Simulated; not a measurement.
fac-La(sacac)3 (C15H21LaO3S3) was relaxed with PBE-D4 (def2-SVP) in these states: charge -1 doublet, neutral singlet. The geometries follow in no particular order.

In the def2 sets La takes a core potential; there is no spin–orbit coupling. Single mean-field runs in def2-SVP are fitted with def2-universal-jkfit.

A:

```xyz
43

La    0.2532   -0.1599    0.1830
S     0.1958    1.9708   -1.8173
C    -1.1267    1.8593   -2.9208
C    -1.1963    3.0025   -3.9137
C    -2.1131    0.8545   -3.0186
C    -2.2883   -0.3195   -2.2538
C    -3.4416   -1.2499   -2.5688
O    -1.5328   -0.6872   -1.2695
H    -2.0323    2.8812   -4.6345
H    -1.3238    3.9742   -3.3889
H    -0.2464    3.0854   -4.4845
H    -2.8581    1.0012   -3.8192
H    -4.0617   -0.9002   -3.4167
H    -4.0889   -1.3634   -1.6716
H    -3.0556   -2.2663   -2.8010
S     0.8429    1.8952    2.2079
C    -0.5437    2.2562    3.1681
C    -0.4909    3.6018    3.8627
C    -1.6916    1.4652    3.3763
C    -2.0071    0.1870    2.8519
C    -3.2806   -0.5021    3.3048
O    -1.2949   -0.4626    2.0005
H    -1.3174    3.7314    4.5930
H     0.4787    3.7368    4.3861
H    -0.5549    4.4234    3.1155
H    -2.4402    1.8838    4.0699
H    -3.8541    0.0844    4.0482
H    -3.0322   -1.4938    3.7398
H    -3.9277   -0.7028    2.4236
S     3.0601    0.4443   -0.5922
C     4.0466   -0.9569   -0.7285
C     5.4246   -0.6910   -1.3046
C     3.7408   -2.2936   -0.3898
C     2.5482   -2.8433    0.1290
C     2.4912   -4.3229    0.4535
O     1.4634   -2.1830    0.3637
H     6.0330   -1.6159   -1.3872
H     5.3408   -0.2305   -2.3120
H     5.9770    0.0416   -0.6781
H     4.5548   -3.0206   -0.5489
H     3.4388   -4.8514    0.2335
H     1.6680   -4.8029   -0.1190
H     2.2431   -4.4606    1.5282
```

B:

Cartesian coordinates in Å:
```
La -0.1666 0.0167 0.0389
S 2.1305 1.8601 -0.0297
C 1.7003 3.5178 -0.0555
C 2.8765 4.4562 -0.2246
C 0.4272 4.1058 0.0647
C -0.8302 3.4821 0.2578
C -2.0640 4.3406 0.4202
O -1.0135 2.2166 0.3183
H 2.5817 5.5210 -0.1442
H 3.6566 4.2359 0.5315
H 3.3504 4.2914 -1.2145
H 0.4031 5.2060 0.0311
H -1.8547 5.4223 0.3308
H -2.5203 4.1396 1.4120
H -2.8185 4.0481 -0.3387
S 2.0576 -1.6265 1.0551
C 1.8037 -2.2584 2.6268
C 3.0006 -2.9899 3.1969
C 0.6519 -2.1941 3.4332
C -0.6056 -1.6065 3.1493
C -1.7200 -1.7184 4.1647
O -0.8885 -0.9776 2.0706
H 2.7779 -3.4687 4.1707
H 3.3559 -3.7611 2.4843
H 3.8446 -2.2822 3.3325
H 0.7249 -2.6920 4.4124
H -1.4173 -2.2519 5.0843
H -2.5814 -2.2459 3.7047
H -2.0785 -0.7027 4.4307
S 1.2703 -0.7759 -2.4059
C 0.3137 -1.6373 -3.5358
C 1.0879 -2.1550 -4.7297
C -1.0663 -1.9120 -3.5024
C -2.0294 -1.5332 -2.5349
C -3.4790 -1.9036 -2.7506
O -1.7693 -0.8768 -1.4669
H 0.4297 -2.6189 -5.4904
H 1.6663 -1.3341 -5.1993
H 1.8331 -2.9073 -4.3972
H -1.4623 -2.4784 -4.3594
H -3.6466 -2.4792 -3.6792
H -4.0921 -0.9789 -2.7795
H -3.8405 -2.4938 -1.8832
```

Judge from the bond lengths which geometry belongs to which state (an estimate).

A is the charge -1 doublet (La1–O22 2.407 Å, La1–S30 2.974 Å, La1–S2 2.923 Å); B is the neutral singlet (La1–O22 2.374 Å, La1–S30 2.945 Å, La1–S2 2.946 Å).

At PBE-D4/def2-SVP the highest occupied level of the relaxed charge -1 doublet lies above zero (up to 0.36 eV). By energy differences its removal costs 1.02 eV (each at its own geometry, to the charge 0 singlet, at PBE0-D4/def2-TZVP). The name describes the singlet; other states may take another shape.

Time and hardware: of two timed runs behind this (PBE-D4/def2-SVP relaxation; inputs of 43 atoms), the shorter took 2.3 min of wall time and the longer 2.9 min, on one NVIDIA H100 GPU, with 2 threads of AMD EPYC 7R13. Launch command: `dft run in.yaml --threads 2 --pin off --events-out ev --progress --plain --max-ram 32768MiB --backend cuda --devices 0, --max-vram 18GiB`. The hosts and some GPUs were shared with other jobs. The program was a development build.
